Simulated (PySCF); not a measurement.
Species: C2H9AsOSi2.
Cartesian coordinates in Å at the PBE0-D3(BJ)/def2-SVP level; atoms count from 1:
```xyz
15
C2H9AsOSi2 angstrom
C      2.4723   -0.4590   -0.6680
C      1.4605   -0.6055    0.1952
Si     0.0057    0.5602    0.3097
As     0.4386    2.4992   -0.9727
O     -1.3581   -0.1314   -0.3358
Si    -2.4062   -1.3943   -0.5283
H      2.5106    0.3747   -1.3800
H      3.3110   -1.1630   -0.7114
H      1.4868   -1.4679    0.8762
H     -0.2692    0.8655    1.7474
H     -0.7997    3.1841   -0.4072
H      1.3360    3.0753    0.1190
H     -3.1807   -1.6194    0.7298
H     -3.3498   -1.0658   -1.6343
H     -1.6615   -2.6453   -0.8663
```

Method: core-valence-separated Tamm–Dancoff BHandHLYP/aug-pcX-1 (pcseg-1 on H, def2-SVPD on Si, def2-SVPD on As) in PySCF, non-relativistic, gas phase, PBE0-D3(BJ)/def2-SVP geometry. The energies are unshifted.

The lowest roots of each edge with f over 0.003 (five at most, numbered afresh; weaker and dark ones are left out), with transition dipoles (au) in the frame of the coordinates:

```json
{"root": "1", "edge": "C", "E (eV)": "282.08", "μx": "0.0431", "μy": "0.0469", "μz": "0.0587"}
{"root": "2", "edge": "C", "E (eV)": "282.20", "μx": "-0.0477", "μy": "-0.0534", "μz": "-0.0657"}
{"root": "3", "edge": "C", "E (eV)": "285.61", "μx": "-0.0066", "μy": "-0.0331", "μz": "0.0306"}
{"root": "4", "edge": "C", "E (eV)": "286.07", "μx": "-0.0281", "μy": "0.0047", "μz": "0.0194"}
{"root": "5", "edge": "C", "E (eV)": "286.11", "μx": "-0.0046", "μy": "-0.0286", "μz": "-0.0113"}
{"root": "6", "edge": "O", "E (eV)": "532.07", "μx": "-0.0072", "μy": "0.0110", "μz": "-0.0087"}
{"root": "7", "edge": "O", "E (eV)": "533.25", "μx": "0.0309", "μy": "0.0151", "μz": "0.0145"}
{"root": "8", "edge": "O", "E (eV)": "533.49", "μx": "-0.0022", "μy": "-0.0299", "μz": "0.0149"}
{"root": "9", "edge": "O", "E (eV)": "533.80", "μx": "0.0091", "μy": "0.0040", "μz": "-0.0185"}
{"root": "10", "edge": "O", "E (eV)": "534.15", "μx": "-0.0213", "μy": "0.0152", "μz": "0.0204"}
```

Task: What are the oscillator strengths?

Result: f = (2/3) ΔE |μ|², with ΔE in hartree (27.2114 eV):

```csv
root,ΔE (Eh),|μ|² (au),f,core hole on
1,10.3662,0.007503,0.052,C2
2,10.3708,0.009443,0.065,C1
3,10.4958,0.002076,0.015,C2
4,10.5129,0.001188,0.008,C1
5,10.5145,0.000967,0.007,C2
6,19.5531,0.000249,0.003,O5
7,19.5967,0.001393,0.018,O5
8,19.6055,0.001121,0.015,O5
9,19.6167,0.000441,0.006,O5
10,19.6296,0.001101,0.014,O5
```

Task: Molecules are fixed in this frame and the field points along z. What effective strengths 3 f cos²θ do the roots have (θ between field and μ)?

Result: root 1 (C2): 0.071, root 2 (C1): 0.090, root 3 (C2): 0.020, root 4 (C1): 0.008, root 5 (C2): 0.003, root 6 (O5): 0.003, root 7 (O5): 0.008, root 8 (O5): 0.009, root 9 (O5): 0.013, root 10 (O5): 0.016. Root 2 is the strongest. Averaged over all orientations cos²θ is 1/3, which gives f back.

 Relativistic effects, spin–orbit coupling among them, are left out although an element past zinc is present.

One conformer stands for the species.

Time and hardware: the PySCF run behind this (15 atoms in its input) took 21 s of wall time on one thread (processor not recorded).
